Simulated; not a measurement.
A geometry relaxed with PBE0-D4/def2-TZVP, charge 0, multiplicity 1:

```xyz
10

N      0.6168     0.8931    -0.4091
H      0.2260    -1.7221    -0.1832
H      2.5140     1.6241    -0.1709
C      1.8489     0.7522    -0.2035
N     -1.7972    -0.3364     0.6277
Si    -0.5012    -0.4517    -0.4789
H     -1.6472    -0.5350     1.6034
H      2.3421    -0.2223    -0.0453
H     -2.5067     0.3682     0.5069
H     -1.0571    -0.4384    -1.8529
```

Question: Write the SMILES of this molecule.

Answer: `C=N[SiH2]N`
